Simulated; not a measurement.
The structure below was handed to an optimiser as a first guess. GeFCl2, start shape: T-shaped, trans Cl/Cl.

```xyz
4

Ge    -0.4258     0.0000     0.0000
Cl    -0.4258     0.0000     2.1363
Cl    -0.4258     0.0000    -2.1363
F      1.2774     0.0000     0.0000
```
Charge 0, spin multiplicity 2.

Q: What does the optimisation end at, by PBE0-D3(BJ)/def2-TZVP, unrestricted as run?

A: After 6 energy evaluations the energy has fallen by 6.59 kcal/mol and the intended bonds are there, in a shape that is T-shaped, trans Cl/Cl. The end point (C2v): first-order saddle, 192i cm⁻¹. The lowest imaginary mode moves mainly Ge1, Cl2, Cl3, F4. The symmetry of the start probably held the run here.
Displaced along the imaginary mode, the structure relaxes by a further 19.6 kcal/mol and now the bonds are those of the previous point, in a shape that is pyramidal, angles summing to 323° (now against before: Cl–Ge 2.14 against 2.24 Å; sorted bond angles differing by up to 48°). The end point (Cs): minimum.

Final distances Ge1–Cl2 2.143 Å, Ge1–Cl3 2.143 Å, Ge1–F4 1.730 Å; angles at Ge1 106, 106, 111°.

At the end point <S²> = 0.75. Bonds are judged by distance (1.2 times the sum of covalent radii, 1.32 for bridging hydrogen, 1.5 where pieces are held stiffly; atoms across a flat four-ring of two O, N, S or halogen bridges, and doubly bridged s-block atoms, are not joined).
